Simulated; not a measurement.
CH₂FNOSi (`O=C=N[SiH2]F`). Total charge 0; spin multiplicity 1.

```xyz
7

O     0.7274    2.9017   -0.2968
C     0.3572    1.8034   -0.2191
N    -0.0525    0.6834   -0.1515
Si   -0.2576   -0.9801    0.0951
F     1.0723   -1.5832    0.7270
H    -1.3599   -1.1911    1.0523
H    -0.4870   -1.6341   -1.2071
```

Q: List the harmonic frequencies (cm⁻¹, unscaled) at PBE0-D4/def2-TZVP. (Estimate.)

A: Computed: 11, 35, 304, 615, 631, 653, 690, 738, 884, 939, 974, 1536, 2277, 2282, 2432.

Wall-clock times of runs on this molecule (7 atoms): PBE0-D4/def2-TZVP relaxation, 51 s; PBE0-D4/def2-TZVP vibrational analysis, 87 s. They ran on 2 threads (processor not recorded). The program was a development build.
